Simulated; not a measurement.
Reactions of `C=N[SiH](C)F`.

Program: an electronic-structure code. Geometries: PBE0-D4/def2-TZVP. ΔE: electronic, gas phase. CCSD(T)/CBS adds triple-zeta CCSD(T) − MP2 to the extrapolated MP2 energy (def2 sets, frozen cores). This one scheme is used for every species. Functionals use def2-TZVPP. Triplets are unrestricted, without spin–orbit coupling. For Ge outer-core shells are correlated without core-valence functions, which leaves a few kJ/mol of doubt a bond. Scalar relativity is left out up to krypton. Each species was taken in one conformer, which may not be the lowest.

```tsv
reaction	ωB97M-V (kcal/mol)	CCSD/CBS(def2) (kcal/mol)	B2PLYP (kcal/mol)	PBE-D4 (kcal/mol)	CCSD(T)/CBS(def2) (kcal/mol)
`C=N[SiH](C)F` + `O[SiH]([SiH3])S` → `C[SiH](F)[SiH3]` + `C=N[SiH](O)S`	1.5	1.5	1.4	1.5	1.5
`C=N[SiH](C)F` + `O[SiH2][SiH2][SiH3]` → `C=N[SiH](C)[SiH3]` + `O[SiH2][SiH2]F`	12.3	11.7	11.7	12.0	11.8
`C=N[SiH](C)F` + HCl → `C=N[SiH](C)Cl` + H–F	9.0	8.9	10.2	7.0	8.2
`C=N[SiH](C)F` + `O[C]1(F)[CH2][GeH2]1` → `C=N[SiH](O)F` + `C[C]1(F)[CH2][GeH2]1`	-29.0	-31.8	-30.0	-25.4	-31.4
`C=N[SiH](C)F` → `CN(C)[Si]F`	12.5	15.1	15.0	10.6	14.7
`C=N[SiH](C)F` + CH₃NH₂ → `CN[SiH](C)F` + `C=N`	-4.3	-4.4	-3.6	-3.8	-4.5
`C=N[SiH](C)F` → `C=N[SiH2]F` + `[CH2]` (triplet)	118.0	114.2	114.4	118.5	116.9
`C=N[SiH](C)F` + `C[SiH2]O[SiH2]O` → `C[SiH](F)O[SiH2]O` + `C=N[SiH2]C`	-1.8	-1.8	-1.7	-1.8	-1.9
`C=N[SiH](C)F` + `C=C(O)F` → `C=N[SiH](F)F` + `C=C(C)O`	-40.8	-44.6	-42.7	-37.6	-44.2
`C=N[SiH](C)F` + `BO` → `BO[SiH](C)F` + `C=N`	-12.1	-13.3	-12.4	-9.9	-12.9
```

Largest T1 diagnostic: 0.014, for `BO`.

Wall times of runs on species here (2 to 14 atoms): PBE-D4/def2-TZVPP single point (27 runs), 0.2 to 6 s each on 2 to 4 threads, plus one NVIDIA H100 GPU for one of the runs; PBE0-D4/def2-TZVP vibrational analysis (20 runs), 1.2 s to 5.1 min each on 2 to 4 threads. They ran on various AMD EPYC, Arm Neoverse and Intel Xeon processors (where recorded). Some hosts and some GPUs were shared with other jobs. The program was a development build.
